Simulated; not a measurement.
A geometry optimisation was started from the structure below. C2H4Ge (intended: SMILES C#[C][GeH3]), bond C2-Ge3 stretched by 1.4 A.

```xyz
7

C      2.7977    -0.1251    -0.2626
C      1.5990    -0.0715    -0.1501
Ge    -1.6772     0.0750     0.1574
H      3.8503    -0.1722    -0.3614
H     -2.2949     0.6139    -1.1581
H     -2.2317    -1.3432     0.4470
H     -2.0432     1.0231     1.3278
```
Charge 0, spin multiplicity 1.

Q: Where does a relaxation with PBE-D3(BJ)/def2-TZVP, restricted take it?

A: After 10 energy evaluations the energy has fallen by 88.3 kcal/mol and the intended bonds are there. Against the start: Newly counted as bonds: C2–Ge3 (3.29 → 1.91 Å). The end point (C3v): minimum.

Final geometry:
```xyz
7

C      2.0058    -0.0897    -0.1883
C      0.7962    -0.0356    -0.0747
Ge    -1.0998     0.0492     0.1032
H      3.0723    -0.1374    -0.2884
H     -1.6965     0.5871    -1.2141
H     -1.6333    -1.3697     0.3908
H     -1.4448     0.9962     1.2715
```

Bonds are judged by distance (1.2 times the sum of covalent radii, 1.32 for bridging hydrogen, 1.5 where pieces are held stiffly; atoms across a flat four-ring of two O, N, S or halogen bridges, and doubly bridged s-block atoms, are not joined).
